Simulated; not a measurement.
Program: an electronic-structure code. Geometries: PBE0-D4/def2-TZVP. ΔE: electronic, gas phase. CBS: MP2 limit from def2 TZ/QZ plus the TZ coupled-cluster correction, frozen cores. This one scheme is used for every species. DFT in def2-TZVPP. B3LYP here is the variant with VWN-RPA as its local correlation; programs differ in this. Triplets are unrestricted, without spin–orbit coupling. Each species was taken in one conformer, which may not be the lowest.

Reaction (formal loss of a carbene): `CN[SiH](N)N` → `[CH2]` (triplet) + `N[SiH](N)N`

`CN[SiH](N)N`:

```xyz
14

C     1.182    0.092   -1.683
N     0.624   -0.614   -0.552
Si   -0.725   -0.138    0.382
N    -0.561    1.557    0.591
N    -0.711   -1.242    1.697
H     2.277    0.059   -1.676
H     0.884    1.140   -1.634
H     0.841   -0.305   -2.648
H     0.847   -1.596   -0.533
H    -2.099   -0.279   -0.185
H    -1.372    2.125    0.772
H     0.274    1.967    0.977
H    -1.561   -1.427    2.204
H     0.098   -1.338    2.289
```

`[CH2]` (triplet):

Cartesian coordinates in Å:
```
C 0.202 0.169 -0.082
H -0.377 0.580 0.730
H 0.176 -0.749 -0.648
```

`N[SiH](N)N`:

Cartesian coordinates in Å:
```
N 1.301 0.840 0.331
Si -0.271 0.173 0.226
N -0.748 0.491 -1.391
N -0.091 -1.413 0.855
H 1.863 0.676 1.150
H 1.500 1.730 -0.093
H -1.382 0.748 1.038
H -1.723 0.491 -1.640
H -0.168 0.220 -2.169
H -0.893 -1.915 1.198
H 0.612 -2.040 0.497
```

| level | ΔE (kJ/mol) |
| --- | --- |
| PBE-D4 | 403.5 |
| B3LYP-D4 | 390.7 |
| B2PLYP | 385.2 |
| r2SCAN | 369.2 |

**Question.** What does CCSD(T)/CBS give? (Best estimate.)

**Answer.** Computed: +393.1 kJ/mol. The listed levels differ from it by 10.4, -2.4, -7.9, -23.9 kJ/mol.

Largest T1 diagnostic among the species: 0.011.

In def2-TZVPP, CCSD(T) changes the Hartree–Fock value by +134.5 kJ/mol (the triples alone add +11.1 kJ/mol) and MP2 changes it by +144.7 kJ/mol. From PBE to PBE0 (25 % exact exchange), in def2-TZVPP and without D4, ΔE moves by −8.5 kJ/mol.

CCSD(T)/CBS has its own doubt, a few kJ/mol and more with outer-core shells, so smaller differences from it don't rank the levels.

Wall-clock times of runs on species here (3 to 14 atoms): PBE-D4/def2-TZVPP single point (3 runs), 0.5 to 3 s each; PBE0-D4/def2-TZVPP single point (3 runs), 0.5 to 3.5 s each; B3LYP-D4/def2-TZVPP single point (3 runs), 0.66 to 5.5 s each; PBE0-D4/def2-TZVP relaxation (3 runs), 2.4 to 34 s each; PBE0-D4/def2-TZVP vibrational analysis (2 runs), 1.9 to 89 s each; CCSD(T)/def2-TZVPP single point (3 runs), 1 s to 4.9 min each. They ran on 2 to 4 threads of AMD EPYC 7R13 or Arm Neoverse V1. The hosts were shared, so the times are rough. The program was a development build.
